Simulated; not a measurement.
The phosphorus ion P3+, configuration [He] 2s2 2p4 3s2 4s2 (not the ground configuration).

Method: non-relativistic Kohn-Sham, Wu-Cohen GGA, spin-polarised, spherical densities, point nucleus; open shells are filled with parallel spins first; computed with a radial shooting solver on a logarithmic mesh with Libxc functionals.

Energy parts (eV):
| part | energy |
|---|---|
| total | -8872.732 |
| kinetic | 8863.580 |
| electron-nucleus | -20193.440 |
| Hartree | 2986.372 |
| exchange-correlation | -529.243 |

Orbitals (lengths in bohr, moments of r in powers of bohr; r(max) is where P^2 peaks):
| orbital | occ. | eigenvalue (eV) | r(max) |
|---|---|---|---|
| 1s up | 1 | -2207.223 | 0.06809 |
| 1s down | 1 | -2202.809 | 0.06804 |
| 2s up | 1 | -274.6528 | 0.4073 |
| 2s down | 1 | -266.8766 | 0.4094 |
| 2p up | 3 | -230.7534 | 0.3366 |
| 2p down | 1 | -221.9486 | 0.3394 |
| 3s up | 1 | -65.3852 | 1.278 |
| 3s down | 1 | -64.4503 | 1.292 |
| 4s up | 1 | -24.4869 | 3.023 |
| 4s down | 1 | -24.2559 | 3.051 |

The highest occupied level is 4s down at -24.256 eV. The spin density at the nucleus is -0.099 e/bohr^3 (1s -2.510, 2s 1.979, 3s 0.359, 4s 0.073), a Fermi contact field of -5.18 T. The electron density at the nucleus is 2228 e/bohr^3.

Time and hardware: the calculation behind this took 0.13 s of wall time on one thread of Arm Neoverse N1. The host was shared with other jobs.
